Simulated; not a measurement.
Nudged elastic band run: C2H6BNa

Input file:

```yaml
crystal:
  periodic: [false, false, false]
  atoms:
    - { symbol: C, position_ang: [-0.367287, 1.207123, -0.544712] }
    - { symbol: B, position_ang: [-0.326495, -0.344629, -0.267125] }
    - { symbol: C, position_ang: [0.846252, -0.871252, 0.64643] }
    - { symbol: Na, position_ang: [-2.229124, -1.890612, -1.031183] }
    - { symbol: H, position_ang: [0.620104, 1.712727, -0.50878] }
    - { symbol: H, position_ang: [-0.955299, 1.607012, 0.31065] }
    - { symbol: H, position_ang: [-0.910369, 1.534632, -1.444506] }
    - { symbol: H, position_ang: [1.106219, -1.936962, 0.557016] }
    - { symbol: H, position_ang: [0.442416, -0.754541, 1.67623] }
    - { symbol: H, position_ang: [1.773583, -0.263507, 0.60597] }
basis:
  gaussian: { orbitals: def2-SVP }
hamiltonian:
  xc: r2scan
  dispersion: d4
neb:
  order_check: false
  images: 5
  f_tol: 0.05
  max_iterations: 60
  max_displacement: 0.5
  optimiser: fire
  final_atoms:
    - { symbol: C, position_ang: [-0.31889094, 1.35742123, -0.27791535] }
    - { symbol: B, position_ang: [-0.23009587, -0.10138708, 0.35296686] }
    - { symbol: C, position_ang: [0.91511961, -1.02880639, 0.26339904] }
    - { symbol: Na, position_ang: [-0.92198576, -2.26185496, -0.68813802] }
    - { symbol: H, position_ang: [0.58807679, 1.63555056, -0.84102922] }
    - { symbol: H, position_ang: [-0.44792293, 2.10735712, 0.52507523] }
    - { symbol: H, position_ang: [-1.18880403, 1.5001353, -0.94571105] }
    - { symbol: H, position_ang: [0.99775976, -1.94116739, 0.88467573] }
    - { symbol: H, position_ang: [-1.268532, -0.51630094, 0.92161046] }
    - { symbol: H, position_ang: [1.87527538, -0.75095644, -0.19494367] }
  initial_path:
    images:
      - { positions_ang: [[-0.367287, 1.207123, -0.544712], [-0.326495, -0.344629, -0.267125], [0.846252, -0.871252, 0.64643], [-2.229124, -1.890612, -1.031183], [0.620104, 1.712727, -0.50878], [-0.955299, 1.607012, 0.31065], [-0.910369, 1.534632, -1.444506], [1.106219, -1.936962, 0.557016], [0.442416, -0.754541, 1.67623], [1.773583, -0.263507, 0.60597]] }
      - { positions_ang: [[-0.36801277, 1.2053482, -0.50933404], [-0.31806681, -0.35439058, -0.24125768], [0.88370127, -0.81546399, 0.67554865], [-2.08654246, -1.90206202, -1.03355125], [0.59976573, 1.65812846, -0.63918164], [-0.78445202, 1.64722049, 0.37950769], [-1.00290224, 1.5452078, -1.31736397], [1.11167642, -1.87605329, 0.69806253], [0.15738036, -0.81816766, 1.49696104], [1.80745251, -0.28977641, 0.49059867]] }
      - { positions_ang: [[-0.36873854, 1.20357339, -0.47395609], [-0.30963862, -0.36415216, -0.21539036], [0.92115054, -0.75967599, 0.70466731], [-1.94396092, -1.91351205, -1.03591949], [0.57942746, 1.60352992, -0.76958328], [-0.61360503, 1.68742898, 0.44836538], [-1.09543548, 1.5557836, -1.19022195], [1.11713385, -1.81514458, 0.83910906], [-0.12765527, -0.88179432, 1.31769209], [1.84132201, -0.31604581, 0.37522734]] }
      - { positions_ang: [[-0.36946431, 1.20179859, -0.43857813], [-0.30121043, -0.37391374, -0.18952303], [0.95859982, -0.70388798, 0.73378596], [-1.80137938, -1.92496207, -1.03828774], [0.55908919, 1.54893139, -0.89998492], [-0.44275805, 1.72763748, 0.51722306], [-1.18796871, 1.5663594, -1.06307992], [1.12259127, -1.75423587, 0.98015559], [-0.41269091, -0.94542098, 1.13842313], [1.87519152, -0.34231522, 0.25985601]] }
      - { positions_ang: [[-0.35260652, 1.2536728, -0.38502387], [-0.27750557, -0.28307152, -0.00869307], [0.94410642, -0.81219412, 0.57699032], [-1.50824818, -2.0372597, -0.92157116], [0.56875172, 1.57780444, -0.88033302], [-0.44447968, 1.85421069, 0.51984045], [-1.18824715, 1.5442847, -1.02395696], [1.08098077, -1.81654637, 0.94832897], [-0.69797127, -0.80238097, 1.06615224], [1.87521947, -0.47852896, 0.10825611]] }
      - { positions_ang: [[-0.33574873, 1.30554701, -0.33146961], [-0.25380072, -0.1922293, 0.17213689], [0.92961301, -0.92050026, 0.42019468], [-1.21511697, -2.14955733, -0.80485459], [0.57841425, 1.6066775, -0.86068112], [-0.44620131, 1.98078391, 0.52245784], [-1.18852559, 1.52221, -0.98483401], [1.03937026, -1.87885688, 0.91650235], [-0.98325164, -0.65934095, 0.99388135], [1.87524743, -0.6147427, -0.04334378]] }
      - { positions_ang: [[-0.31889094, 1.35742123, -0.27791535], [-0.23009587, -0.10138708, 0.35296686], [0.91511961, -1.02880639, 0.26339904], [-0.92198576, -2.26185496, -0.68813802], [0.58807679, 1.63555056, -0.84102922], [-0.44792293, 2.10735712, 0.52507523], [-1.18880403, 1.5001353, -0.94571105], [0.99775976, -1.94116739, 0.88467573], [-1.268532, -0.51630094, 0.92161046], [1.87527538, -0.75095644, -0.19494367]] }
```

Run as:

```bash
$ dft run input.yaml --threads 2 --pin off --max-ram 3072MiB --backend cpu --events-out ev --progress --plain --runs-dir out
```

Output, in part (warnings, iteration lines, the closing report on the highest movable image, with atoms numbered from 0):

```
NEB end point (image 0): max|allowed force component| = 1.552e-2 eV/Å (the criterion of neb.relax_end_points is 1.000e-2)
NEB end point (image 6): max|allowed force component| = 7.522e-3 eV/Å (the criterion of neb.relax_end_points is 1.000e-2)
NEB iter   1: max|band force component| = 3.579e0 eV/Å  barrier→ = 2.3473 eV  barrier← = 3.7028 eV  Δτ_max = 0.0647 Å  (201 SCF iters)
NEB iter   2: max|band force component| = 2.837e0 eV/Å  barrier→ = 1.8267 eV  barrier← = 3.1822 eV  Δτ_max = 0.1058 Å  (155 SCF iters)
NEB iter   3: max|band force component| = 5.098e0 eV/Å  barrier→ = 1.4917 eV  barrier← = 2.8472 eV  Δτ_max = 0.0777 Å  (155 SCF iters)
NEB iter   4: max|band force component| = 2.457e0 eV/Å  barrier→ = 1.2129 eV  barrier← = 2.5684 eV  Δτ_max = 0.0380 Å  (153 SCF iters)
NEB iter   5: max|band force component| = 1.198e0 eV/Å  barrier→ = 1.0636 eV  barrier← = 2.4191 eV  Δτ_max = 0.0546 Å  (156 SCF iters)
NEB iter   6: max|band force component| = 2.400e0 eV/Å  barrier→ = 0.9308 eV  barrier← = 2.2863 eV  Δτ_max = 0.0797 Å  (155 SCF iters)
NEB iter   7: max|band force component| = 6.752e-1 eV/Å  barrier→ = 0.7460 eV  barrier← = 2.1015 eV  Δτ_max = 0.0769 Å  (154 SCF iters)
NEB iter   8: max|band force component| = 1.596e0 eV/Å  barrier→ = 0.6983 eV  barrier← = 2.0538 eV  Δτ_max = 0.0251 Å  (155 SCF iters)
NEB iter   9: max|band force component| = 5.560e-1 eV/Å  barrier→ = 0.6922 eV  barrier← = 2.0477 eV  Δτ_max = 0.0090 Å  (154 SCF iters)
NEB iter  10: max|band force component| = 1.247e0 eV/Å  barrier→ = 0.6891 eV  barrier← = 2.0446 eV  CI = image 2  Δτ_max = 0.0234 Å  (147 SCF iters)
NEB iter  11: max|band force component| = 1.223e0 eV/Å  barrier→ = 0.7243 eV  barrier← = 2.0798 eV  CI = image 2  Δτ_max = 0.0436 Å  (160 SCF iters)
NEB iter  12: max|band force component| = 1.090e0 eV/Å  barrier→ = 0.7926 eV  barrier← = 2.1481 eV  CI = image 2  Δτ_max = 0.0619 Å  (161 SCF iters)
NEB iter  13: max|band force component| = 8.196e-1 eV/Å  barrier→ = 0.8745 eV  barrier← = 2.2300 eV  CI = image 2  Δτ_max = 0.0740 Å  (158 SCF iters)
NEB iter  14: max|band force component| = 7.351e-1 eV/Å  barrier→ = 0.9340 eV  barrier← = 2.2895 eV  CI = image 2  Δτ_max = 0.0759 Å  (155 SCF iters)
NEB iter  15: max|band force component| = 8.577e-1 eV/Å  barrier→ = 0.9394 eV  barrier← = 2.2949 eV  CI = image 2  Δτ_max = 0.0135 Å  (156 SCF iters)
NEB iter  16: max|band force component| = 7.523e-1 eV/Å  barrier→ = 0.9345 eV  barrier← = 2.2899 eV  CI = image 2  Δτ_max = 0.0256 Å  (149 SCF iters)
NEB iter  17: max|band force component| = 5.494e-1 eV/Å  barrier→ = 0.9292 eV  barrier← = 2.2847 eV  CI = image 2  Δτ_max = 0.0346 Å  (158 SCF iters)
NEB iter  18: max|band force component| = 2.862e-1 eV/Å  barrier→ = 0.9271 eV  barrier← = 2.2826 eV  CI = image 2  Δτ_max = 0.0388 Å  (157 SCF iters)
NEB iter  19: max|band force component| = 3.184e-1 eV/Å  barrier→ = 0.9264 eV  barrier← = 2.2819 eV  CI = image 2  Δτ_max = 0.0371 Å  (156 SCF iters)
NEB iter  20: max|band force component| = 3.692e-1 eV/Å  barrier→ = 0.9239 eV  barrier← = 2.2793 eV  CI = image 2  Δτ_max = 0.0066 Å  (158 SCF iters)
NEB iter  21: max|band force component| = 3.230e-1 eV/Å  barrier→ = 0.9217 eV  barrier← = 2.2772 eV  CI = image 2  Δτ_max = 0.0127 Å  (135 SCF iters)
NEB iter  22: max|band force component| = 2.608e-1 eV/Å  barrier→ = 0.9187 eV  barrier← = 2.2742 eV  CI = image 2  Δτ_max = 0.0178 Å  (151 SCF iters)
NEB iter  23: max|band force component| = 2.262e-1 eV/Å  barrier→ = 0.9163 eV  barrier← = 2.2718 eV  CI = image 2  Δτ_max = 0.0213 Å  (152 SCF iters)
NEB iter  24: max|band force component| = 1.896e-1 eV/Å  barrier→ = 0.9141 eV  barrier← = 2.2696 eV  CI = image 2  Δτ_max = 0.0220 Å  (160 SCF iters)
NEB iter  25: max|band force component| = 2.241e-1 eV/Å  barrier→ = 0.9113 eV  barrier← = 2.2668 eV  CI = image 2  Δτ_max = 0.0037 Å  (158 SCF iters)
NEB iter  26: max|band force component| = 2.004e-1 eV/Å  barrier→ = 0.9103 eV  barrier← = 2.2658 eV  CI = image 2  Δτ_max = 0.0072 Å  (124 SCF iters)
NEB iter  27: max|band force component| = 1.524e-1 eV/Å  barrier→ = 0.9089 eV  barrier← = 2.2644 eV  CI = image 2  Δτ_max = 0.0100 Å  (131 SCF iters)
NEB iter  28: max|band force component| = 1.154e-1 eV/Å  barrier→ = 0.9074 eV  barrier← = 2.2629 eV  CI = image 2  Δτ_max = 0.0119 Å  (139 SCF iters)
NEB iter  29: max|band force component| = 1.208e-1 eV/Å  barrier→ = 0.9059 eV  barrier← = 2.2614 eV  CI = image 2  Δτ_max = 0.0127 Å  (144 SCF iters)
NEB iter  30: max|band force component| = 1.124e-1 eV/Å  barrier→ = 0.9039 eV  barrier← = 2.2594 eV  CI = image 2  Δτ_max = 0.0127 Å  (139 SCF iters)
NEB iter  31: max|band force component| = 1.308e-1 eV/Å  barrier→ = 0.9014 eV  barrier← = 2.2569 eV  CI = image 2  Δτ_max = 0.0138 Å  (143 SCF iters)
NEB iter  32: max|band force component| = 1.106e-1 eV/Å  barrier→ = 0.8987 eV  barrier← = 2.2542 eV  CI = image 2  Δτ_max = 0.0145 Å  (149 SCF iters)
NEB iter  33: max|band force component| = 1.012e-1 eV/Å  barrier→ = 0.8960 eV  barrier← = 2.2515 eV  CI = image 2  Δτ_max = 0.0151 Å  (157 SCF iters)
NEB iter  34: max|band force component| = 7.729e-2 eV/Å  barrier→ = 0.8931 eV  barrier← = 2.2486 eV  CI = image 2  Δτ_max = 0.0194 Å  (156 SCF iters)
NEB iter  35: max|band force component| = 8.963e-2 eV/Å  barrier→ = 0.8901 eV  barrier← = 2.2456 eV  CI = image 2  Δτ_max = 0.0033 Å  (158 SCF iters)
NEB iter  36: max|band force component| = 1.206e-1 eV/Å  barrier→ = 0.8899 eV  barrier← = 2.2453 eV  CI = image 2  Δτ_max = 0.0011 Å  (127 SCF iters)
NEB iter  37: max|band force component| = 6.460e-2 eV/Å  barrier→ = 0.8898 eV  barrier← = 2.2453 eV  CI = image 2  Δτ_max = 0.0013 Å  (112 SCF iters)
NEB iter  38: max|band force component| = 6.975e-2 eV/Å  barrier→ = 0.8897 eV  barrier← = 2.2452 eV  CI = image 2  Δτ_max = 0.0006 Å  (119 SCF iters)
NEB iter  39: max|band force component| = 5.275e-2 eV/Å  barrier→ = 0.8897 eV  barrier← = 2.2451 eV  CI = image 2  Δτ_max = 0.0011 Å  (107 SCF iters)
NEB iter  40: max|band force component| = 6.056e-2 eV/Å  barrier→ = 0.8896 eV  barrier← = 2.2451 eV  CI = image 2  Δτ_max = 0.0005 Å  (114 SCF iters)
NEB iter  41: max|band force component| = 4.725e-2 eV/Å  barrier→ = 0.8895 eV  barrier← = 2.2450 eV  CI = image 2  Δτ_max = 0.0000 Å  (255 SCF iters)
Total energy: -7255.71978497 eV, -266.6427839942 hartree
Atom 0 at    -0.359909     1.240145    -0.457164 Å, force     0.002264     0.004564    -0.008082 eV/Å
Atom 1 at    -0.234706    -0.319377    -0.147563 Å, force     0.013900     0.000765    -0.033245 eV/Å
Atom 2 at     0.996196    -0.868832     0.477233 Å, force     0.002187    -0.003968    -0.005079 eV/Å
Atom 3 at    -1.945116    -2.004503    -0.907688 Å, force    -0.014348    -0.001264     0.039462 eV/Å
Atom 4 at     0.574650     1.621096    -0.912421 Å, force     0.002509     0.020435     0.006288 eV/Å
Atom 5 at    -0.508394     1.800878     0.485018 Å, force    -0.009098    -0.007457    -0.002477 eV/Å
Atom 6 at    -1.188903     1.533244    -1.120386 Å, force     0.001154     0.002693    -0.007504 eV/Å
Atom 7 at     1.130206    -1.913402     0.786549 Å, force    -0.002981    -0.006006    -0.017476 eV/Å
Atom 8 at    -0.347412    -0.847300     1.076737 Å, force     0.020057    -0.010459    -0.015735 eV/Å
Atom 9 at     1.883389    -0.241958     0.719675 Å, force    -0.015645     0.000698     0.043847 eV/Å
Dipole moment:    -0.690036    -0.747923    -0.292698 e Å
```

The run converged. The order of the stationary point at the top wasn't checked. The orbitals stay closed-shell, which can raise the energy where a bond breaks towards radicals; this wasn't checked here.

Final band (atoms are numbered from 1 in the order of the input):

```
image  path coordinate (Å)  energy (eV)  C3–H9 (Å)  B2–H9 (Å)  C3–Na4 (Å)
    0                 0.00         0.00       1.11       2.13        3.65
    1                 0.84         0.05       1.12       1.97        3.53
    2                 1.68         0.89       1.47       1.34        3.44
    3                 2.28        -0.04       1.97       1.25        3.40
    4                 2.89        -0.87       2.24       1.25        3.12
    5                 3.48        -1.24       2.32       1.26        2.69
    6                 4.07        -1.36       2.34       1.25        2.41
```

The run took 9 min on 2 threads of Arm Neoverse V2, on a shared host, peak memory 0.15 GiB.
